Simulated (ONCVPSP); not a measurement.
# What the settings do to the ONCV potential of curium (Cm)

Base potential:

```
Element                 : curium
Generator               : ONCVPSP 4.0.1
Type                    : optimised norm-conserving Vanderbilt (ONCV)
Functional              : PBE
Relativity              : scalar-relativistic
Frozen core             : [Xe] 4f14 5d10
Valence charge          : 18
Reference configuration : 5f7 6s2 6p6 6d1.5 7s1.5
Partial waves           : 6s+7s: rc 2.30 bohr, ncon 3, nbas 8, qcut 5.3 1/bohr, 2 projectors; 6p: rc 1.90 bohr, ncon 4, nbas 9, qcut 4.5 1/bohr, 3 projectors, debl 0.6 Ha; 6d: rc 3.60 bohr, ncon 4, nbas 9, qcut 4.4 1/bohr, 1 projector; 5f: rc 1.05 bohr, ncon 3, nbas 8, qcut 10.3 1/bohr, local
Local potential         : the f channel
Core correction         : none
```

In the p channel the program set the typed energies aside and used -0.940, 0.250, 0.850 Ha.

Cutoffs, loose and tight: the cutoffs (Ha) at which the residual kinetic energy of the hardest occupied pseudo-wave falls to 1 and 0.1 mHa per electron. They do not see the model core or the augmentation charge, which bear on the density cutoff. Test errors are all-electron minus pseudo excitation energies from the reference, over the configurations 5f7 6s2 6p6 6d1 7s2; 5f7 6s2 6p6 6d1 7s1; 5f7 6s2 6p6 6d1 7s0; 5f7 6s2 6p6 6d1 7s1 7p1. A dash means not determined; rows that change the core or the reference have their own tests.

A true bound ghost makes a file unfit for plane-wave use even where its test errors are small: the radial tests pick states by their node count and pass the ghost by.

| change | outcome | cutoff, loose | cutoff, tight | bound ghosts | GHOST(+) flags above zero | largest test error (meV) |
| --- | --- | --- | --- | --- | --- | --- |
| base | generated, projector energies reset by the program | 136 Ha | 329 Ha | s, d | p | -9.7 |
| s: rc 1.7 | generated, projector energies reset by the program | 136 Ha | 329 Ha | s, d | p | -10 |
| s: rc 2 | generated, projector energies reset by the program | 136 Ha | 329 Ha | s, d | p | -10 |
| s: rc 2.26 | generated, projector energies reset by the program | 136 Ha | 329 Ha | s, d | p | -9.7 |
| s: rc 2.64 | generated, projector energies reset by the program | 136 Ha | 329 Ha | s, d | p | -9.6 |
| s: rc 3.02 | generated, projector energies reset by the program | 136 Ha | 329 Ha | s, d | p | -9.9 |
| s: rc 3.22 | generated, projector energies reset by the program | 136 Ha | 329 Ha | s, d | p | -10 |

Reading the sweep of the s radius (base included, trends over the rows without a ghost): Bound ghosts are found at 1.7, 2, 2.26, 2.3, 2.64, 3.02, 3.22 bohr. Every judged row has one, so this setting neither creates nor removes them.

Timing: 7 timed runs behind this took 4.9 to 5.4 s of wall time each (median 5 s), on one thread (processor not recorded).
